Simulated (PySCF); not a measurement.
This PySCF input asks for the NMR shieldings of SMILES C=C(Cl)[C@@H](C)[GeH3], C4H9ClGe; the geometry comes from GFN2-xTB.

```python
import basis_set_exchange as bse
import numpy as np
from pyscf import gto, dft
from pyscf.prop import nmr

atoms = """
C     2.291260    0.562077   -0.239134
C     1.055461    0.496774    0.220880
Cl    0.579386    1.418739    1.604048
C    -0.071993   -0.293016   -0.342041
C    -0.341335   -1.540018    0.501116
Ge   -1.693370    0.871109   -0.389115
H     2.580451   -0.004446   -1.107119
H     3.048132    1.168912    0.225038
H     0.199484   -0.608780   -1.353204
H    -0.570801   -1.262470    1.528465
H     0.527669   -2.196550    0.505465
H    -1.190868   -2.088589    0.096605
H    -1.355316    2.270123   -0.789400
H    -2.656873    0.330721   -1.404785
H    -2.405702    0.883402    0.921269
"""
names = dict.fromkeys(["C", "Cl", "Ge", "H"], "pcSseg-1")
basis = {el: gto.basis.parse(bse.get_basis(n, elements=[el], fmt="nwchem")) for el, n in names.items()}
mol = gto.M(atom=atoms, basis=basis, charge=0, verbose=0)
mf = dft.RKS(mol, xc="PBE0")
mf.grids.level = 2
mf.grids.alignment = dft.numint.BLKSIZE   # the property module wants whole blocks of grid points
mf.conv_tol = 1e-9
mf.kernel()

calc = nmr.RKS(mf)   # GIAO
C = mf.mo_coeff
Co = C[:, mf.mo_occ > 0]
resp = mf.gen_response(singlet=True, hermi=2)
def vind(x):   # induced exchange potential for any number of trial vectors
    d = np.einsum("pi,xij,qj->xpq", C, 2 * x.reshape(-1, C.shape[1], Co.shape[1]), Co, optimize=True)
    return np.einsum("xpq,pi,qj->xij", resp(d - d.transpose(0, 2, 1)), C, Co, optimize=True).ravel()
mo1, _ = nmr.rhf.solve_mo1(calc, with_cphf=vind)
sigma = calc.kernel(mo1)
for i, s in enumerate(sigma):   # ppm
    w = np.linalg.eigvalsh((s + s.T) / 2)
    print("%2d %-2s iso %8.1f  s11 %8.1f  s22 %8.1f  s33 %8.1f" % (i, mol.atom_pure_symbol(i), w.mean(), *w))
```

Q: What does it print?

A: 
```
 0 C  iso     72.2  s11    -29.1  s22    101.1  s33    144.7
 1 C  iso     25.8  s11    -91.6  s22     65.9  s33    103.1
 2 Cl iso    700.1  s11    508.5  s22    638.3  s33    953.6
 3 C  iso    148.6  s11    123.2  s22    147.1  s33    175.6
 4 C  iso    165.4  s11    147.3  s22    162.1  s33    186.7
 5 Ge iso   1541.0  s11   1442.9  s22   1503.7  s33   1676.6
 6 H  iso     26.3  s11     22.7  s22     24.7  s33     31.5
 7 H  iso     26.4  s11     22.9  s22     24.0  s33     32.4
 8 H  iso     29.2  s11     26.0  s22     27.1  s33     34.5
 9 H  iso     30.0  s11     25.9  s22     29.8  s33     34.2
10 H  iso     30.4  s11     25.8  s22     27.6  s33     37.8
11 H  iso     30.4  s11     25.2  s22     28.7  s33     37.2
12 H  iso     28.0  s11     20.9  s22     23.8  s33     39.2
13 H  iso     28.2  s11     21.5  s22     22.7  s33     40.5
14 H  iso     28.0  s11     21.4  s22     24.2  s33     38.3
```

These numbers come from an equivalent density-fitted implementation of the same equations, which agrees with the script to about 0.01 ppm for H and up to a few tenths of a ppm for heavy atoms, so last digits may differ.

Relativistic effects, spin–orbit coupling among them, are left out; they matter for Ge and for the light atoms bonded to it.

Size and cost of the density-fitted run: 178 basis functions, 51 s wall time on 1 thread of an Arm Neoverse N1, shared host; peak memory 0.85 GiB.
